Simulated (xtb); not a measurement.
Intended: anisole (C$_{7}$H$_{8}$O), singlet, at a GFN2-xTB geometry, atoms displaced at random by about 0.06 Å a coordinate, GFN2-xTB in xtb.

Input for xtb:
```
$ xtb mol.xyz --gfn 2 --chrg 0 --uhf 0 --opt --iterations 3 --json

# file mol.xyz
16

C     -2.79184313     0.39004168    -0.19586036
O     -1.63223629    -0.30608736    -0.66945777
C     -0.51583817    -0.21694205    -0.28166140
C      0.62337225    -0.93159991    -0.85602295
C      1.85833295    -0.76231585    -0.57256086
C      2.35456514     0.16999890     0.52260278
C      1.14644327     1.07017612     1.09733723
C      0.04997318     0.73712936     0.82168727
H     -3.65464799    -0.22317771    -0.68819424
H     -2.87094874     0.07627390     0.85741359
H     -2.70371757     1.29336549    -0.18815328
H      0.35084770    -1.63795408    -1.58945330
H      2.81864194    -1.26277680    -0.96377500
H      3.15803280     0.33139806     0.75575109
H      1.44054303     1.71171413     1.93203154
H     -0.83970537     1.41482376     1.16620642
```

Output, abridged:

```
          :  Broyden damping             0.4000000          :
          :  net charge                          0          :
          :  unpaired electrons                  0          :
          ...................................................

 iter      E             dE          RMSdq      gap      omega  full diag
   1    -23.3168081 -0.233168E+02  0.433E+00    3.19       0.0  T
   2    -23.2581492  0.586588E-01  0.399E+00    2.75       1.0  T
   3    -23.3812948 -0.123146E+00  0.213E+00    2.93       1.0  T

   *** convergence criteria cannot be satisfied within 3 iterations ***

         #    Occupation            Energy/Eh            Energy/eV
      -------------------------------------------------------------
         1        2.0000           -0.7470022             -20.3270
       ...           ...                  ...                  ...
        15        2.0000           -0.4672026             -12.7132
        16        2.0000           -0.4441855             -12.0869
        17        2.0000           -0.4421365             -12.0311
        18        2.0000           -0.4326693             -11.7735
        19        2.0000           -0.4102689             -11.1640
ERROR STOP

Error termination. Backtrace:
        20        2.0000           -0.3771200             -10.2620
        21        2.0000           -0.3329408              -9.0598 (HOMO)
        22                         -0.2252878              -6.1304 (LUMO)
        23                         -0.1609739              -4.3803
        24                         -0.0777341              -2.1153
        25                         -0.0323297              -0.8797
        26                         -0.0045482              -0.1238
       ...                                ...                  ...
        40                          1.2371867              33.6656
      -------------------------------------------------------------
                  HL-Gap            0.1076530 Eh            2.9294 eV
             Fermi-level           -0.2791143 Eh           -7.5951 eV

########################################################################
[ERROR] Program stopped due to fatal error
-3- Single point calculation terminated
-2- xtb_calculator_singlepoint: Electronic structure method terminated
-1- scf: Self consistent charge iterator did not converge
########################################################################

abnormal termination of xtb
```

Problem. Why isn't this the intended calculation, and what should change?

Solution. --iterations 3 is too few SCF cycles. The run doesn't converge: `-1- scf: Self consistent charge iterator did not converge`. Mend: leave the default.
```diff
-$ xtb mol.xyz --gfn 2 --chrg 0 --uhf 0 --opt --iterations 3 --json
+$ xtb mol.xyz --gfn 2 --chrg 0 --uhf 0 --opt --json
```
The mended run converges to -23.11319 Eh.
